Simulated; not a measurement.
Results of a calculation; reference values are marked as such.
Ionisation of Th+, [Rn] 6d1 7s2, to Th2+, [Rn] 5f1 6d1, under several functionals. Scalar-relativistic Kohn-Sham, spin-polarised, spherical densities, finite nucleus; open shells are filled with parallel spins first (spin-orbit coupling, left out, can overturn this in heavy ions); a radial shooting solver on a logarithmic mesh with Libxc functionals.

functional                                      E(Th+) (hartree)  Exc (hartree)  IE (eV)  -e(HOMO) (eV)  <r> HOMO (bohr)  IE error (eV)
MS2 meta-GGA                                         -26432.7256      -451.3721   11.410          9.838            2.835         -0.690
TASK exchange with Perdew-Wang LDA correlation       -26434.0777      -449.9944   10.813          9.579            2.822         -1.287
r2SCAN                                               -26436.3877      -453.5391   11.471          9.785            2.837         -0.629

NIST Atomic Spectra Database: 12.1 eV (measured). Closest: r2SCAN. The Delta-SCF values span 0.66 eV, the total energies 3.66 hartree. The highest occupied level is 6d. Open shells are spherical and high-spin; term and fine-structure splittings are not resolved. Spin-orbit splitting is averaged out at the scalar-relativistic level.

Run times: 6 timed runs behind this took 0.31 to 0.39 s of wall time each (median 0.34 s), on one thread (processor not recorded).
